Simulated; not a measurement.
Reactions of CH₅AlBClO, SMILES `B[CH2][Al]([OH])[Cl]`.

Program: an electronic-structure code. Geometries: PBE0-D4/def2-TZVP. ΔE: electronic, gas phase. CCSD(T)/CBS adds triple-zeta CCSD(T) − MP2 to the extrapolated MP2 energy (def2 sets, frozen cores). This one scheme is used for every species. Functionals use def2-TZVPP. For Ge outer-core shells are correlated without core-valence functions, which leaves a few kJ/mol of doubt a bond. Scalar relativity is left out up to krypton. One conformer a species, not always the lowest. Close contacts that the SMILES don't draw, and that count in the energies: Cl···Al 2.60 Å in `O[B]([AlH2])CCl`.

```
                                                                                                                             reaction  B2PLYP (kJ/mol)  CCSD(T)/CBS(def2) (kJ/mol)
                                                    `B[CH2][Al]([OH])[Cl]` + `[SiH3][SiH2]Cl` → `[OH][Al]([Cl])[SiH2]Cl` + `BC[SiH3]`               22                          22
                                                                                           `B[CH2][Al]([OH])[Cl]` → `O[B]([AlH2])CCl`              299                         295
                                                          `B[CH2][Al]([OH])[Cl]` + `CCC[SiH3]` → `C[CH2][Al]([OH])[Cl]` + `BCC[SiH3]`               58                          57
                                                      `B[CH2][Al]([OH])[Cl]` + `N[SiH](F)CO` → `O[CH2][Al]([OH])[Cl]` + `BC[SiH](N)F`               29                          30
`B[CH2][Al]([OH])[Cl]` + `C[B-]1(O)OC(C(F)(F)F)=CC(C(F)(F)F)=[O+]1` → `[OH][Al-]1([Cl])[O]C(C(F)(F)F)=CC(C(F)(F)F)=[O+]1` + `BCB(C)O`             -122                        -121
                                    `B[CH2][Al]([OH])[Cl]` + `[CH3][GeH]([NH2])[F]` → `B[CH2][AlH][OH]` + `[CH3][Ge]([NH2])([F])[Cl]`               85                          88
                                        `B[CH2][Al]([OH])[Cl]` + `C[O][Al]([Cl])[Cl]` → `B[O][Al]([Cl])[Cl]` + `C[CH2][Al]([OH])[Cl]`             -143                        -142
                                                                                      `B[CH2][Al]([OH])[Cl]` → `[CH3][Al]([Cl])[BH]O`               74                          75
                                                                       `B[CH2][Al]([OH])[Cl]` + `C=C=N` → `BCN=C=C` + `[OH][AlH][Cl]`              102                         107
                                                                          `B[CH2][Al]([OH])[Cl]` + CH₄ → `C[CH2][Al]([OH])[Cl]` + BH₃              110                         108
```

Largest T1 diagnostic: 0.015, for `C[B-]1(O)OC(C(F)(F)F)=CC(C(F)(F)F)=[O+]1`.

Wall times of runs on species here (4 to 21 atoms): PBE0-D4/def2-TZVPP single point (25 runs), 0.25 to 6.5 s each on 2 to 11 threads, plus one NVIDIA H100 GPU for 2 of the runs; PBE0-D4/def2-TZVP relaxation (25 runs), 0.85 s to 3.3 min each on 2 to 11 threads, plus one NVIDIA H100 GPU for 2 of the runs; CCSD(T)/def2-TZVPP single point (25 runs), 0.55 s to 8.4 min each on 2 to 11 threads, plus one NVIDIA H100 GPU for 2 of the runs; PBE0-D4/def2-TZVP vibrational analysis (19 runs), 1.7 s to 5 min each on 2 to 4 threads. They ran on various AMD EPYC, Arm Neoverse and Intel Xeon processors (where recorded). Some hosts were shared, so the times are rough. The program was a development build.
